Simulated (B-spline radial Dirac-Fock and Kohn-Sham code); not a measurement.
**The Ac atom: differential elastic cross section for positrons at 191 eV**

Level of theory: relativistic (Dirac) partial waves in the static field of the Dirac-Fock atom, without polarisation or absorption potentials; a radial finite-basis atomic code. Below a few hundred eV the neglected polarisation potential matters, most of all at small angles.

The run's input, task.json:

```json
{"items": [{
  "Z": 89,
  "q": 0,
  "cfg": [[1, 0, 2], [2, 0, 2], [2, 1, 6], [3, 0, 2], [3, 1, 6], [3, 2, 10], [4, 0, 2], [4, 1, 6], [4, 2, 10], [4, 3, 14], [5, 0, 2], [5, 1, 6], [5, 2, 10], [6, 0, 2], [6, 1, 6], [6, 2, 1], [7, 0, 2]],
  "A": 227,
  "rrms": 5.6697,
  "do": "elastic",
  "energies": [[191.0, 1]],
  "theta": [0, 1, 2, 3, 5, 7, 10, 15, 20, 25, 30, 40, 50, 60, 70, 80, 90, 100, 110, 120, 130, 140, 150, 160, 170, 180]
}]}
```

Command: `python xray2_run.py task.json out`

```csv
θ (°),dσ/dΩ (Å²/sr)
0,82.4
1,81.0
2,77.2
3,71.2
5,55.7
7,39.6
10,21.3
15,7.45
20,3.29
25,1.77
30,1.09
40,0.525
50,0.306
60,0.197
70,0.137
80,0.101
90,0.0784
100,0.0632
110,0.0526
120,0.0452
130,0.0399
140,0.0362
150,0.0336
160,0.0318
170,0.0308
180,0.0305
```

Q: What integrated cross sections go with this distribution?

A: The total elastic cross section is 8.96 Å², the first transport cross section 1.14 Å² and the second, weighted with (3/2) sin²θ, 2.03 Å². The mean deflection is ⟨1 − cos θ⟩ = 0.128, and 3.4 % of the collisions scatter beyond 90°.

Values without a named source are computed, but for edge energies of neutral atoms, which are taken from tables.
